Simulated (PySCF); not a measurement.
C5H10GeO.
SMILES: `[GeH3][O]C12CC(C1)C2`

Torsions of this conformer, `[GeH3:1][O:2][C@@:3]12[CH2:4][C@@H:5]([CH2:6]1)[CH2:7]2`: Ge1–O2–C3–C4 178°.

The closed-shell ground state was solved at several levels (PySCF, density fitting, gas phase). The structure is a single PBE0-D3(BJ)/def2-SVP conformer in the gas phase; no vibrational or solvent corrections. Relativistic effects, spin–orbit coupling among them, are left out although an element past zinc is present.

```tsv
level	basis functions	HOMO (eV)	LUMO (eV)	gap (eV)	dipole (D)
PBE0/pcSseg-1	193	-7.56	0.46	8.02	1.19
PBE/pcSseg-1	193	-6.13	-0.43	5.70	1.08
B3LYP/pcJ-1 (pcSseg-1 on Ge)	303	-7.29	0.24	7.53	1.16
```

Question: Estimate the row for CAM-B3LYP/def2-SVPD, a basis of 241 functions; the other rows only guide the guess.

Answer: HOMO -8.95 eV, LUMO 0.84 eV, gap 9.79 eV, dipole 1.24 D.

Question: Over all these levels, which gives the widest orbital gap and which the narrowest?

Answer: CAM-B3LYP/def2-SVPD (range-separated hybrid) has the widest, 9.79 eV, and PBE/pcSseg-1 (GGA) the narrowest, 5.70 eV. Functional and basis both differ between the two, so the spread mixes both effects.

Question: How far do the dipole and the HOMO energy spread over the levels?

Answer: The dipole runs from 1.08 to 1.24 D (mean 1.16 D) and the HOMO from -8.95 to -6.13 eV.

Cost: 4 timed runs behind this (inputs of 17 atoms) took 28 s to 2.9 min of wall time each, on one thread of Arm Neoverse V1. For example: PBE0/pcSseg-1 NMR shielding, 28 s; PBE/pcSseg-1 NMR shielding, 40 s; TDDFT CAM-B3LYP/def2-SVPD, 2.9 min. This isn't a like-for-like benchmark. The hosts were shared with other jobs.
